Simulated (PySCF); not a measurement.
C₂H₃O₃, doublet, geometry from GFN2-xTB; M06L/STO-3G (PySCF).

Starting point, a job that works:

The PySCF input:
```python
from pyscf import gto, scf, dft

mol = gto.Mole()
mol.atom = '''
C 
O  1 1.413554
C  2 1.328641 1 113.451283
O  3 1.228729 2 123.248796 1 -180.000000
O  3 1.250518 4 115.720090 2 180.000000
H  1 1.108813 2 107.523398 3 -0.000000
H  1 1.090394 6 109.568265 5 118.787885
H  1 1.090394 7 111.337313 6 -121.363987
'''
mol.basis = 'sto-3g'
mol.spin = 1
mol.verbose = 4
mol.build()

mf = dft.UKS(mol)
mf.xc = 'm06l'
mf.kernel()
```

It converges to -299.49474 Eh.

Edit:
```diff
 mf.xc = 'm06l'
-mf.kernel()
+mf.kernel
+print('E =', mf.e_tot)
```

Problem. What happens when this is run?

Solution. mf.kernel was named but not called. No SCF is run; the script ends without an error and prints an energy of 0.

Edit:
```diff
 C  2 1.328641 1 113.451283
-O  3 1.228729 2 123.248796 1 -180.000000
+O  3 123.248796 2 1.228729 1 -180.000000
 O  3 1.250518 4 115.720090 2 180.000000
```

Problem. What does the program do after this edit?

Solution. Distance and angle are swapped in row 4. The run ends without an error, but with the wrong result: -299.36360 Eh against -299.49474 Eh for the correct input (82.3 kcal/mol). Signs: nuclear repulsion 112.10 Eh in place of 177.25 Eh; <S^2> 1.75 in place of 0.75.

Edit:
```diff
 mf.xc = 'm06l'
+mf.disp = 'd3-bj'
 mf.kernel()
```

Problem. What does the program do after this edit?

Solution. The dispersion key is misspelt. The program stops before any SCF cycle: `ValueError: Unknown dispersion version d3-bj.`.

Edit:
```diff
 mf = dft.UKS(mol)
-mf.xc = 'm06l'
+mf.xc = 'm60l'
 mf.kernel()
```

Problem. Predict the outcome of the edited job.

Solution. The functional is misspelt as m60l. The program stops before any SCF cycle: `KeyError: "LibXCFunctional: name 'M60L' not found."`.

Edit:
```diff
-mf = dft.UKS(mol)
+mf = dft.RKS(mol)
 mf.xc = 'm06l'
```

Problem. Predict the outcome of the edited job.

Solution. A restricted method was typed for an open shell. The run ends without an error, but with the result of another method (restricted open-shell): -299.49352 Eh against -299.49474 Eh for the correct input (0.76 kcal/mol).
